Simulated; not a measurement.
All-electron atom: the berkelium ion Bk4+ in [Rn] 5f7 (the NIST ground configuration). All-electron calculation, Dirac Kohn-Sham, PBE, spin-unpolarised, spherical densities, point nucleus; open shells fill j = l - 1/2 first. Program: a radial shooting solver on a logarithmic mesh with Libxc functionals.

Normalised radial functions P(r) = r R(r) (large component), r in bohr:

r	6s1/2
0.0005166	0.0554
0.0006014	0.0610
0.0007001	0.0671
0.000815	0.0736
0.0009488	0.0805
0.001105	0.0878
0.001276	0.0951
0.001485	0.1030
0.001729	0.1110
0.002013	0.1189
0.002343	0.1265
0.002728	0.1334
0.003175	0.1393
0.003697	0.1436
0.004304	0.1456
0.00501	0.1447
0.005786	0.1404
0.006736	0.1312
0.007841	0.1165
0.009129	0.0953
0.01063	0.0672
0.01237	0.0319
0.0144	-0.0099
0.01677	-0.0568
0.01952	-0.1058
0.02272	-0.1524
0.02645	-0.1906
0.03055	-0.2123
0.03557	-0.2123
0.04141	-0.1823
0.0482	-0.1189
0.05612	-0.0247
0.06533	0.0888
0.07605	0.2004
0.08854	0.2810
0.1031	0.2999
0.12	0.2354
0.1386	0.0970
0.1613	-0.1021
0.1878	-0.2962
0.2186	-0.4100
0.2545	-0.3808
0.2963	-0.1917
0.345	0.1081
0.4016	0.4108
0.4675	0.5889
0.5443	0.5490
0.6336	0.2775
0.7317	-0.1243
0.8519	-0.5720
0.9917	-0.9124
1.155	-1.0650
1.344	-1.0233
1.565	-0.8406
1.822	-0.5973
2.121	-0.3670
2.469	-0.1935
2.874	-0.0865
3.319	-0.0340
3.864	-0.0103
4.498	-0.0024
5.237	-0.0004
6.096	-0.0001
7.097	0.0000

6s1/2: eigenvalue -96.810 eV, 5 radial nodes at r = 0.0139, 0.0581, 0.150, 0.328, 0.702 bohr, <r> = 1.30 bohr, 90 % of the charge inside 1.84 bohr.

The calculation behind this took 0.31 s of wall time on one thread of Arm Neoverse N1. The host was shared with other jobs, which can slow a run.
